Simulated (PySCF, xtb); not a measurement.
Al2(mu-NH2)2(F)4 (Al2F4H4N2), SMILES [NH2][Al]([F])[F].[NH2][Al]([F])[F] (of the two monomers; the molecule is their bridged dimer), neutral, multiplicity 1.

GFN2-xTB (xtb 6.7.1) at its own geometry gives an orbital gap of 7.64 eV and a dipole moment of 0.04 D.

Geometry optimised at B3LYP-D3(BJ)/def2-SVP. The isomer is the one that the SMILES or the coordinates give; other isomers of the formula were not compared. Other conformers were not sampled.

Problem. What does M06-2X/def2-TZVP (PySCF) give? (Estimate from the structure and the level; the computed values follow.)

Solution. gap 11.69 eV (levels -11.67 and 0.01 eV), dipole 0.00 D.
